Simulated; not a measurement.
C₂H₃BeN⁺, that is BeMe(CN) with one electron fewer. The state is a doublet with charge 1. Geometry r2SCAN-D4/def2-TZVP, that of the neutral singlet; atoms count from 1.

Cartesian coordinates in Å:
```
Be 0.4814 -0.0013 0.0595
C -1.1692 0.0135 -0.1440
H -1.6119 0.9809 0.1168
H -1.6664 -0.7383 0.4788
H -1.4578 -0.1957 -1.1800
C 2.1377 -0.0248 0.2627
N 3.2863 -0.0342 0.4063
```

(1) Estimate the Mulliken populations from the PBE0/def2-TZVP orbitals of the program.

(2) Where does the spin sit?

(3) And the Mayer bond orders between bonded heavy atoms (over 0.3)?

Results:

(1) 
```tsv
atom	charge (e)	spin (α − β)
Be1	0.48	0.17
C2	-0.33	0.45
H3	0.24	0.02
H4	0.23	0.01
H5	0.23	0.01
C6	-0.01	0.10
N7	0.16	0.25
```
Mulliken values and Mayer orders depend strongly on the basis.

(2) Summed by element: Be 0.17, C 0.55, H 0.03, N 0.25, of 1 unpaired in all. Largest on single atoms: C2 0.45, N7 0.25, Be1 0.17.

(3) Be1–C2 0.73 (1.66 Å); Be1–C6 1.09 (1.67 Å); C6–N7 2.62 (1.16 Å).
